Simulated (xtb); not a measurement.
Input for xtb (BF3 in a triplet state, which is an excited state; the ground state is a planar closed-shell singlet). xtb's default electronic smearing spreads the hole over three nearly degenerate orbitals (occupations 1.96, 1.59 and 1.45), so the results are for this mixture and not for one pure triplet state:
```
$ xtb mol.xyz --gfn 2 --uhf 2 --opt vtight --json

# file mol.xyz
4

B      0.04341890    -0.02664457     0.03459377
F     -1.13860545    -0.66973781    -0.02079408
F      0.00537104     1.20370046    -0.49864630
F      1.10060295    -0.49723388     0.46858307
```

Q: What total energy at the end of the optimisation does GFN2-xTB (xtb) give?

A: -15.3310 Eh

Q: What dipole moment does GFN2-xTB give for this triplet at its optimised geometry?

A: 0.79 D
